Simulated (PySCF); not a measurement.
disiloxane (H$_{6}$OSi$_{2}$), singlet, at a GFN2-xTB geometry. Base run: PySCF with MP2/cc-pVDZ.

PySCF was given this input:
```python
from pyscf import gto, scf, mp

mol = gto.M(
    atom='''
Si    1.58554558   -0.29465325    0.09305373
O    -0.00374610   -0.02898376   -0.03187953
Si   -1.58414102    0.30551525   -0.08108531
H     1.99636140   -0.92391127   -1.16028168
H     2.22242187    1.00620543    0.29041493
H     1.77723671   -1.17669751    1.24269936
H    -2.21375802   -0.47470673    0.98249776
H    -2.04757203   -0.09473461   -1.40797725
H    -1.72438507    1.74364671    0.14012516
''',
    basis='cc-pvdz',
    verbose=3,
)

mf = scf.RHF(mol)
mf.kernel()

pt = mp.MP2(mf)
pt.kernel()
print('E(MP2) = %.10f' % pt.e_tot)
mf.analyze()
```

The base run was repeated with changes; each row names its change, and settings that it needs were set with it.

```tsv
change	ΔE vs base (eV)	SCF-reference <S^2>	SCF cycles	SCF-reference dipole (D)
base	0.00	0.000	8	0.08
charge = 0; multiplicity = 3	[?]	[?]	36	[?]
charge = 2; multiplicity = 1	[?]	0.000	23	-
charge = 1; multiplicity = 2	11.45	0.769	34	-
reference = unrestricted	0.00	0.000	10	0.08
charge = -1; multiplicity = 2	2.61	0.757	11	-
charge = 0; multiplicity = 5	16.30	6.085	24	0.04
charge = 1; multiplicity = 4	19.08	3.833	21	-
```

**Question.** Fill in the missing entries.

**Answer.** 
- charge = 0; multiplicity = 3, ΔE vs base (eV): 8.34
- charge = 0; multiplicity = 3, SCF-reference <S^2>: 2.012
- charge = 0; multiplicity = 3, SCF-reference dipole (D): 0.43
- charge = 2; multiplicity = 1, ΔE vs base (eV): 28.20

Open shells are given as the SCF converged; they aren't shown to be the lowest states, and a large step between rows can be another state.

All states are at the same geometry, so the differences are vertical. Another spin state of an ion may lie lower. Anions depend strongly on diffuse functions, and one that lies above the neutral species isn't bound at this level. A row whose <S^2> is well above S(S+1) is a mixture of spin states.
